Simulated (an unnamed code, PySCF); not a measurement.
Molecule: sulfur dioxide, SO2, charge 0, multiplicity 1. 
Geometry from a B3LYP-D3(BJ)/def2-TZVP (unnamed code) optimisation:
```
S
O 1 1.4386
O 1 1.4386 2 118.87
```
Charge 0, spin multiplicity 1.

Total electronic energies in hartree. Conventions: valence correlation only, UHF/UKS for unpaired electrons, spin-orbit terms neglected. No relativistic terms. CBS marks a two-point X^-3 extrapolation of the correlation energy; Hartree-Fock from the larger set.

In the largest basis the Hartree-Fock reference is not the lowest determinant (it is unstable), so HF and MP2 rows are strained.  The program attaches cautions to coupled-cluster runs of this state: large difference.

| level | program | energy (Eh) |
|---|---|---|
| HF/cc-pVTZ | unnamed code | -547.28654 |
| PBE/def2-TZVPD | unnamed code | -548.40505 |
| BLYP-D3(BJ)/def2-TZVPD | unnamed code + dftd3 | -548.71455 |
| BLYP-D4/def2-TZVPD | unnamed code + dftd4 | -548.71518 |
| revPBE-D3(BJ)/def2-TZVPD | unnamed code + dftd3 | -548.60855 |
| revPBE/def2-TZVPD | unnamed code | ? |
| TPSS/def2-TZVPD | PySCF | -548.75583 |
| r2SCANh/def2-TZVPD | unnamed code | ? |
| PW6B95/def2-TZVPD | PySCF | ? |
| HSE06-D3(BJ)/def2-TZVPD | unnamed code + dftd3 | -548.40183 |
| HSE06-D4/def2-TZVPD | unnamed code + dftd4 | -548.40218 |
| B2GP-PLYP-D3(BJ)/def2-TZVPD | unnamed code + dftd3 | -548.42792 |
| RPA@PBE/cc-pV(T+d)Z | unnamed code | -548.24100 |
| RPA@PBE/cc-pV(Q+d)Z | unnamed code | -548.35122 |
| MP2/aug-cc-pV(T+d)Z | unnamed code | -547.97942 |
| MP2/CBS(aug-cc-pV(T+d)Z,aug-cc-pV(Q+d)Z) | unnamed code | -548.0726 |
| RI-MP2/cc-pV(Q+d)Z | unnamed code | -548.03062 |
| RI-MP2/CBS(aug-cc-pV(T+d)Z,aug-cc-pV(Q+d)Z) | unnamed code | -548.0724 |
| RI-MP2/CBS(cc-pV(T+d)Z,cc-pV(Q+d)Z) | unnamed code | -548.0695 |
| CCSD/cc-pwCVTZ | unnamed code | -547.96768 |
| CCSD/aug-cc-pV(Q+d)Z | unnamed code | -548.02444 |
| CCSD(T)/cc-pV(Q+d)Z | unnamed code | -548.05551 |
| CCSD(T)/CBS(aug-cc-pV(T+d)Z,aug-cc-pV(Q+d)Z) | unnamed code | -548.0938 |

Task: Complete the blanks.

Result: 
- revPBE/def2-TZVPD, energy (Eh): -548.60492
- r2SCANh/def2-TZVPD, energy (Eh): -548.60098
- PW6B95/def2-TZVPD, energy (Eh): -549.19571
